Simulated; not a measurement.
Question: All-electron calculation, scalar-relativistic Kohn-Sham, PBE, spin-polarised, spherical densities, finite nucleus; open shells are filled with parallel spins first (spin-orbit coupling, left out, can overturn this in heavy ions); Fermi nuclear charge, rms radius of each element as measured or else 0.836 A^(1/3) + 0.57 fm. Program: a radial shooting solver on a logarithmic mesh with Libxc functionals. Response by self-consistent Sternheimer equations with the Hartree and adiabatic LDA kernel, the relativistic mass of each level held fixed and spin-orbit coupling left out. For heavy and open-shell atoms this level of theory can miss by tens of per cent. Estimate the static dipole polarisabilities of Md ([Rn] 5f13 7s2) and C ([He] 2s2 2p2) and the C6 coefficients of the three pairs.

Answer: alpha = 113.3 and 13.55 bohr^3; C6 = 1558 (Md-Md), 271.4 (Md-C), 54.54 (C-C) hartree bohr^6.

Timing: of two timed runs behind this, the shorter took 0.44 s of wall time and the longer 4.3 s, on one thread (processor not recorded).
